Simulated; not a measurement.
Results of a calculation; reference values are marked as such.
Q: These are the eigenvalues of the occupied orbitals of an atom or ion with whole-number occupations (hartree). Level of theory: Dirac Kohn-Sham, relativistic LDA (MacDonald-Vosko exchange, VWN5 correlation), spin-unpolarised, spherical densities, finite nucleus; Fermi nuclear charge, rms radius of each element as measured or else 0.836 A^(1/3) + 0.57 fm (a radial shooting solver on a logarithmic mesh with Libxc functionals).

orbital  eigenvalue
1s1/2     -4234.089
2s1/2     -805.7707
2p1/2     -778.7536
2p3/2     -640.3186
3s1/2     -216.3017
3p1/2     -203.8124
3p3/2     -171.8339
3d3/2     -151.7389
3d5/2     -145.1979
4s1/2     -67.48325
4p1/2     -61.80484
4p3/2     -53.38411
4d3/2     -44.23320
4d5/2     -42.66400
4f5/2     -30.58041
4f7/2     -30.16392
5s1/2     -27.05329
5p1/2     -24.73642
5p3/2     -22.44194
5d3/2     -18.85085

Which element is it, and in what charge state? The configuration may be excited. Open shells, if any, fill j = l - 1/2 first.

A: Z = 92, uranium, charge +21: U21+ in [Xe] 4f14 5d3. The list shows which subshells hold electrons but not how many an open one holds; the 1s level, -4234.1 hartree, gives Z - s = 92.0 by -(Z - s)^2/2, which with screening and relativity narrows Z to a few neighbours, and the depths of the outer levels then fix element, charge and occupations together.

The calculation behind this needed 0.16 s of wall time on one thread (processor not recorded).
